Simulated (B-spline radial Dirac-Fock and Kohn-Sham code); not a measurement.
These are calculated numbers from a radial finite-basis atomic code; the model is Dirac-Fock ΔSCF + Breit + QED. Free neutral atoms.

Q: Order these X-ray lines by photon energy, lowest first.
A. Re Lγ4
B. Es Lβ3
C. Md Lℓ
D. Fm Lβ4
E. Rn Lβ7
F. Re Lβ15

A: F (10259.0 eV), A (12493.9 eV), C (13909.0 eV), E (14395.3 eV), D (20799.4 eV), B (21522.9 eV).
